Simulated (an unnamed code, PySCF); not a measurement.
C4H9AlClF, singlet, at a GFN2-xTB geometry (such geometries of metal compounds can be far from the true shape), with bond 13-6 at 1.8 times its length. Base run: CASSCF(2,3)/STO-3G run with PySCF.

Input for PySCF:
```python
from pyscf import gto, scf, mcscf
import numpy

mol = gto.Mole()
mol.atom = '''
    Al    0.763776   -0.043428    0.245947
    Cl    2.010862    0.480708   -1.269538
    F     1.427784   -0.487844    1.697478
    C    -1.268595   -0.087014    0.118006
    C    -1.737395   -1.226765   -0.797743
    C    -1.823681   -0.304905    1.528348
    C    -1.791878    1.235212   -0.457105
    H    -2.825615   -1.220392   -0.880049
    H    -1.429794   -2.194393   -0.403683
    H    -1.320344   -1.115260   -1.798105
    H    -1.429289   -1.225703    1.957239
    H    -1.541278    0.517436    2.185089
    H    -3.783238   -0.427257    1.490681
    H    -1.551563    2.069033    0.201506
    H    -1.348724    1.432453   -1.432961
    H    -2.875568    1.193659   -0.577959
'''
mol.basis = 'sto-3g'
mol.charge = 0
mol.spin = 0
mol.verbose = 4
mol.build()

mf = scf.RHF(mol)
mf.kernel()
mc = mcscf.CASSCF(mf, 3, 2)
mc.fix_spin_(ss=0.0)
mc.kernel()
occ = numpy.linalg.eigvalsh(mc.fcisolver.make_rdm1(mc.ci, mc.ncas, mc.nelecas))[::-1]
ss = mc.fcisolver.spin_square(mc.ci, mc.ncas, mc.nelecas)[0]
print('natural occupations', occ.round(4), ' <S^2>', round(ss, 4))
```

Programs used: unnamed code, PySCF; a row that names a program was run with it.

The base run was repeated with changes; each row names its change, and settings that it needs were set with it.

```json
[
 {"change": "base", "ΔE vs base (mEh)": "0.000", "natural occupations": "1.72 0.28 0.00", "<S^2> of the state": "0.00"},
 {"change": "correction = SC-NEVPT2", "ΔE vs base (mEh)": "-253.2", "natural occupations": "1.72 0.28 0.00", "<S^2> of the state": "0.00"},
 {"change": "active space = 4 electrons, 5 orbitals", "ΔE vs base (mEh)": "-16.514", "natural occupations": "1.97 1.72 0.28 0.03 0.00", "<S^2> of the state": "0.00"},
 {"change": "state_average = 2 states", "ΔE vs base (mEh)": "(withheld)", "natural occupations": "-", "<S^2> of the state": "-"},
 {"change": "conv_tol = 1e-5", "ΔE vs base (mEh)": "0.000", "natural occupations": "1.72 0.28 0.00", "<S^2> of the state": "0.00"},
 {"change": "orbitals = fixed (CASCI)", "ΔE vs base (mEh)": "49.320", "natural occupations": "1.87 0.13 0.00", "<S^2> of the state": "0.00"},
 {"change": "fix_spin_ = off", "ΔE vs base (mEh)": "0.000", "natural occupations": "1.72 0.28 0.00", "<S^2> of the state": "0.00"},
 {"change": "active space = 6 electrons, 6 orbitals", "ΔE vs base (mEh)": "(withheld)", "natural occupations": "(withheld)", "<S^2> of the state": "0.00"},
 {"change": "code = unnamed; correction = SC-NEVPT2, all electrons", "ΔE vs base (mEh)": "-252.4", "natural occupations": "-", "<S^2> of the state": "-"},
 {"change": "orbitals = fixed (CASCI); correction = SC-NEVPT2", "ΔE vs base (mEh)": "(withheld)", "natural occupations": "1.87 0.13 0.00", "<S^2> of the state": "0.00"},
 {"change": "code = unnamed", "ΔE vs base (mEh)": "-0.010", "natural occupations": "-", "<S^2> of the state": "-"}
]
```

Problem. Some entries are withheld; supply them.

Solution. 
- state_average = 2 states, ΔE vs base (mEh): 42.272
- active space = 6 electrons, 6 orbitals, ΔE vs base (mEh): -37.732
- active space = 6 electrons, 6 orbitals, natural occupations: 1.98 1.97 1.73 0.27 0.03 0.02
- orbitals = fixed (CASCI); correction = SC-NEVPT2, ΔE vs base (mEh): -249.9

Active orbitals are taken around the Fermi level unless the row says otherwise; CASSCF can end in different local minima, and two programs can end on different orbitals. State-averaged rows give the lowest state.

The unnamed code warned in this series: the state or the total is in doubt.
